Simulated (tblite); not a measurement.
C₈H₇Si (doublet state).
InChI=1S/C8H7Si/c1-2-7-3-5-8(9)6-4-7/h1,3-6H,9H2

Computed with GFN2-xTB (tblite): harmonic, unscaled wavenumbers at the GFN2-xTB geometry, gas phase. The method is semi-empirical: single wavenumbers can be off by several per cent or more. Modes of hydrogen on silicon can be 10 to 20 % off. Open shells enter through the occupations alone, without spin polarisation, and single modes of such species can be off by tens of per cent.

Harmonic wavenumbers (cm⁻¹): 72.2, 115.0, 124.5, 189.5, 207.7, 209.0, 345.2, 348.3, 362.6, 445.0, 461.3, 481.6, 602.4, 608.7, 617.8, 660.8, 667.4, 732.6, 790.5, 814.7, 853.3, 907.5, 916.2, 1001.6, 1136.3, 1146.1, 1191.1, 1252.1, 1270.1, 1308.8, 1408.5, 1455.0, 1490.2, 1566.0, 2238.1, 2388.3, 2403.8, 3052.2, 3053.9, 3074.1, 3076.0, 3395.5.

A = 5530, B = 706.0, C = 626.1 MHz; mass 131.032 u (most abundant isotopes); point group C2v, symmetry number 2; spin multiplicity 2.

Question: Zero-point energy?

Answer: ½Σν̃ = 24221 cm⁻¹ = 69.25 kcal/mol.

Question: Entropy at 273.15 K, 1 bar (ideal gas, RRHO, classical rotation)?

Answer: Translation 40.11, rotation 27.63, vibration 23.35, spin (R ln 2) 1.38: S = 92.5 cal/(mol K).

Question: And Cp and H(273.15 K) − H(0)?

Answer: Cp = 35.93 cal/(mol K), of which vibrations give 27.98 (their classical limit is 42 R = 83.5); H(273.15 K) − H(0) = 5.83 kcal/mol without the zero-point energy, 3.66 from vibrations.

Question: What must be added to the electronic energy to get the Gibbs energy at 273.15 K and 1 bar?

Answer: ZPE + [H(273.15 K) − H(0)] − T·S = 69.25 + 5.83 − 25.26 = 49.82 kcal/mol.

Question: Which modes carry the vibrational entropy at 273.15 K?

Answer: 72.2 cm⁻¹: 3.92; 115.0 cm⁻¹: 3.01; 124.5 cm⁻¹: 2.86; 189.5 cm⁻¹: 2.07; 207.7 cm⁻¹: 1.90; 209.0 cm⁻¹: 1.89 cal/(mol K); the other 36 give 7.69 together.

Question: How do the functions run with temperature in this model?

Answer: 
```json
{"T (K)": "50", "S (cal/(mol K))": "57.2", "Cp (cal/(mol K))": "11.6", "H − H(0) (kcal/mol)": "0.46", "G − H(0) (kcal/mol)": "-2.40", "ln q(vib)": "0.21"}
{"T (K)": "100", "S (cal/(mol K))": "67.1", "Cp (cal/(mol K))": "17.4", "H − H(0) (kcal/mol)": "1.18", "G − H(0) (kcal/mol)": "-5.52", "ln q(vib)": "1.03"}
{"T (K)": "298.15", "S (cal/(mol K))": "95.7", "Cp (cal/(mol K))": "38.3", "H − H(0) (kcal/mol)": "6.76", "G − H(0) (kcal/mol)": "-21.78", "ln q(vib)": "5.63"}
{"T (K)": "373.15", "S (cal/(mol K))": "105.0", "Cp (cal/(mol K))": "44.9", "H − H(0) (kcal/mol)": "9.88", "G − H(0) (kcal/mol)": "-29.31", "ln q(vib)": "7.50"}
{"T (K)": "500", "S (cal/(mol K))": "119.5", "Cp (cal/(mol K))": "53.7", "H − H(0) (kcal/mol)": "16.16", "G − H(0) (kcal/mol)": "-43.57", "ln q(vib)": "10.65"}
{"T (K)": "750", "S (cal/(mol K))": "143.6", "Cp (cal/(mol K))": "65.3", "H − H(0) (kcal/mol)": "31.15", "G − H(0) (kcal/mol)": "-76.56", "ln q(vib)": "16.55"}
{"T (K)": "1000", "S (cal/(mol K))": "163.5", "Cp (cal/(mol K))": "72.5", "H − H(0) (kcal/mol)": "48.44", "G − H(0) (kcal/mol)": "-115.02", "ln q(vib)": "21.91"}
```

q(vib) and H(0) count from the zero-point level.

Hindered rotation and anharmonicity are outside this model.

Cost: the GFN2-xTB harmonic vibrations run behind this (16 atoms in its input) took 0.62 s (wall time) on one thread of Arm Neoverse V1. The host was shared, so the time is rough.
